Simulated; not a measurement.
Pu21+, 73 electrons, occupied as [Xe] 4f14 5d5.

Calculated with a radial shooting solver on a logarithmic mesh with Libxc functionals: Dirac Kohn-Sham, B86b exchange with PBE correlation, spin-unpolarised, spherical densities, point nucleus; open shells fill j = l - 1/2 first.

Energy parts (eV):
| part | energy |
|---|---|
| total | -803840.95 |
| kinetic | 1000002.89 |
| electron-nucleus | -2054123.81 |
| Hartree | 263391.19 |
| exchange-correlation | -13111.21 |

Orbitals (lengths in bohr, moments of r in powers of bohr; r(max) is where P^2 peaks; r(90%) holds 90 % of the orbital's charge):
| orbital | occ. | eigenvalue (eV) | <r> | r(90%) | r(max) | small-component weight |
|---|---|---|---|---|---|---|
| 1s1/2 | 2 | -122589.8 | 0.01320 | 0.0245 | 0.007793 | 1.34e-01 |
| 2s1/2 | 2 | -23466.65 | 0.05461 | 0.0866 | 0.04692 | 3.18e-02 |
| 2p1/2 | 2 | -22652.60 | 0.04412 | 0.0749 | 0.03330 | 3.19e-02 |
| 2p3/2 | 4 | -18386.51 | 0.05463 | 0.0888 | 0.04250 | 2.67e-02 |
| 3s1/2 | 2 | -6313.497 | 0.1423 | 0.210 | 0.1326 | 1.10e-02 |
| 3p1/2 | 2 | -5945.376 | 0.1336 | 0.202 | 0.1226 | 1.09e-02 |
| 3p3/2 | 4 | -4955.697 | 0.1524 | 0.228 | 0.1408 | 9.37e-03 |
| 3d3/2 | 4 | -4381.536 | 0.1312 | 0.204 | 0.1081 | 9.27e-03 |
| 3d5/2 | 6 | -4183.256 | 0.1368 | 0.211 | 0.1129 | 8.89e-03 |
| 4s1/2 | 2 | -1968.011 | 0.3081 | 0.441 | 0.2944 | 4.03e-03 |
| 4p1/2 | 2 | -1801.252 | 0.3060 | 0.443 | 0.2902 | 3.92e-03 |
| 4p3/2 | 4 | -1538.617 | 0.3425 | 0.494 | 0.3251 | 3.34e-03 |
| 4d3/2 | 4 | -1275.650 | 0.3378 | 0.500 | 0.3122 | 3.13e-03 |
| 4d5/2 | 6 | -1227.468 | 0.3485 | 0.514 | 0.3221 | 2.99e-03 |
| 4f5/2 | 6 | -881.9024 | 0.3337 | 0.514 | 0.2719 | 2.66e-03 |
| 4f7/2 | 8 | -868.9604 | 0.3388 | 0.521 | 0.2761 | 2.61e-03 |
| 5s1/2 | 2 | -773.8297 | 0.6196 | 0.868 | 0.6002 | 1.42e-03 |
| 5p1/2 | 2 | -705.7491 | 0.6372 | 0.898 | 0.6139 | 1.34e-03 |
| 5p3/2 | 4 | -634.3770 | 0.7005 | 0.984 | 0.6783 | 1.16e-03 |
| 5d3/2 | 4 | -530.7137 | 0.7450 | 1.06 | 0.7132 | 1.02e-03 |
| 5d5/2 | 1 | -518.4807 | 0.7628 | 1.08 | 0.7315 | 9.84e-04 |
| 6s1/2 | 0 | -405.7624 | 1.103 | 1.52 | 1.111 | 6.28e-04 |
| 6p1/2 | 0 | -376.2788 | 1.146 | 1.58 | 1.155 | 5.93e-04 |
| 6p3/2 | 0 | -349.4281 | 1.232 | 1.70 | 1.251 | 5.38e-04 |

The highest occupied level is 5d5/2 at -518.48 eV. The density falls to 0.001 e/bohr^3 at r = 1.72 bohr. For comparison, the ionisation energy in NIST's Atomic Spectra Database is 532 eV (theoretical). In exact Kohn-Sham theory the highest level is minus the ionisation energy; the functional's error, spin-orbit coupling or QED terms that a run lacks, the filling of open shells and the uncertainty of a tabulated value can all part the two. Summed over all electrons, <r^2> = 11.71 bohr^2, which gives a Langevin (diamagnetic) susceptibility term of -9.27 x 10^-6 cm^3/mol.

Beside tabulated values, note that spin-unpolarised runs miss the spin-polarisation part of the exchange energy of open shells.

The run behind this took 0.19 s of wall time on one thread (processor not recorded).
